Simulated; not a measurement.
## Relative stability

The two ends of one reaction step of C3H12Si, singlet (PBE0-D4/def2-TZVP).

A:

| atom | x (Å) | y (Å) | z (Å) |
| --- | --- | --- | --- |
| Si1 | 0.4370 | -0.4329 | -0.5286 |
| C2 | -1.7413 | 1.7048 | 2.3392 |
| C3 | -0.1562 | -2.0084 | -1.3473 |
| C4 | 2.0583 | 0.1508 | -1.2602 |
| H5 | -0.5943 | 0.6314 | -0.6913 |
| H6 | -1.0058 | 0.9431 | 2.5956 |
| H7 | 0.6092 | -0.6684 | 0.9341 |
| H8 | -1.2563 | 2.4986 | 1.7717 |
| H9 | -2.5278 | 1.2575 | 1.7319 |
| H10 | -2.1736 | 2.1185 | 3.2500 |
| H11 | 0.5752 | -2.8112 | -1.2241 |
| H12 | -1.1009 | -2.3439 | -0.9131 |
| H13 | -0.3129 | -1.8560 | -2.4183 |
| H14 | 2.3990 | 1.0686 | -0.7755 |
| H15 | 1.9531 | 0.3533 | -2.3292 |
| H16 | 2.8374 | -0.6057 | -1.1351 |

B:

```xyz
16
angstrom
Si -0.4067 0.4440 -0.7103
C -1.1339 1.1299 0.8745
C -0.7649 -1.3893 -0.8526
C 1.4391 0.7582 -0.7710
H -1.0455 1.1433 -1.8663
H 1.1804 -1.2984 2.5383
H 1.6292 -1.7572 2.1575
H -0.9497 2.2038 0.9604
H -2.2146 0.9717 0.9134
H -0.6926 0.6434 1.7489
H -0.3190 -1.9389 -0.0191
H -1.8406 -1.5822 -0.8443
H -0.3589 -1.7992 -1.7808
H 1.6586 1.8274 -0.7148
H 1.8735 0.3762 -1.6983
H 1.9454 0.2674 0.0645
```

Computed with an electronic-structure code (basis: def2-TZVPP); correlated methods freeze the cores. B3LYP uses VWN-RPA correlation.

(1) Which structure is lower at CCSD(T), and by how much? (Judge from chemistry; the value comes from the calculation.)

No T1 diagnostic of these runs exceeds 0.009.

## Answers

(1) Computed: A, by 6.61 kcal/mol (electronic energy, against the other). By their contacts, A is a complex of C₂H₈Si (C[SiH2]C) + CH₄ and B is a complex of C₃H₁₀Si (C[SiH](C)C) + H₂.

All methods give the same order:

```csv
method,E(B) − E(A) (kcal/mol)
SPW92,5.47
PBE-D4,5.69
BLYP-D4,6.31
r2SCAN-D4,5.97
B97M-V,7.52
PBE0-D4,6.26
B3LYP-D4,6.91
r2SCAN0-D4,6.41
BHLYP-D4,7.81
CAM-B3LYP-D4,7.41
wB97X-V,6.65
wB97M-V,6.06
B2PLYP,7.74
PBE-QIDH,6.60
RPA on PBE,6.99
HF,11.63
MP2,5.37
CCSD,7.50
CCSD(T),6.61
```

For scale, one of the runs: CCSD(T)/def2-TZVPP, 303 basis functions, launched by `dft run in.yaml --threads 8 --pin off --events-out ev --progress --plain --max-ram 19148MiB`. Hardware: 8 CPU threads of an Arm Neoverse V1, shared host. Wall time 2.7 min; peak host memory 11 GiB.
